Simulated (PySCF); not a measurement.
Molecule: SMILES CCC1(C(=O)[O-])CC1, [C₆H₉O₂]-.

Bonds (- single, = double, # triple, : aromatic): C1-C2, C2-C3, C3-C4, C4=O5, C4-O6, C3-C7, C7-C8, C8-C3. C1 carries H9, H10, H11; C2 carries H12, H13; C7 carries H14, H15; C8 carries H16, H17. Formal charges: O6 -1.

Total charge -1.

Frames of a GFN2-xTB Langevin trajectory at 200 K; GIAO PBE0/pcSseg-1 shieldings in PySCF 2.14.0 with density-fitted response routines, gas phase, non-relativistic; equivalent atoms averaged within each frame.

Referencing at the same level of theory: ¹³C (σ = 186.93 ppm) and ¹H (σ = 31.72 ppm) against TMS; ¹⁷O (σ = 336.08 ppm) vs H2O. The references are static minima.

How do the shifts (ppm) fluctuate along the trajectory?

Answers


```csv
time (fs),C4,C2,C3,C1,C7/C8,O5,O6,H12/H13,H9/H10/H11,H15/H16
250,174.0,43.7,30.9,16.5,13.9,340.6,317.4,2.09,1.21,0.66
425,166.6,39.3,21.5,14.4,12.2,328.4,282.0,1.42,1.16,0.73
625,172.6,32.5,28.3,14.9,11.2,333.0,299.3,1.59,1.09,0.30
800,184.0,39.1,30.0,16.4,13.8,360.3,311.6,2.47,1.37,0.83
1000,175.2,37.5,31.6,17.1,12.7,357.6,304.4,1.34,1.37,0.12
mean of frames,174.5,38.4,28.5,15.9,12.8,344.0,303.0,1.78,1.24,0.53
standard deviation,6.3,4.1,4.1,1.2,1.1,14.4,13.6,0.48,0.13,0.30
```

5 frames give an uncertainty of the mean of about the standard deviation over 2.2 at best, since frames this close in time may not be independent; classical motion lacks zero-point vibration, and the reference would need the same averaging.

Timing: 5 timed runs behind this (PBE0/pcSseg-1 NMR shielding; inputs of 17 atoms) needed 23 to 31 s of wall time each (median 25 s), on one thread of Intel Xeon Platinum 8488C. The hosts were shared, so the times are rough.
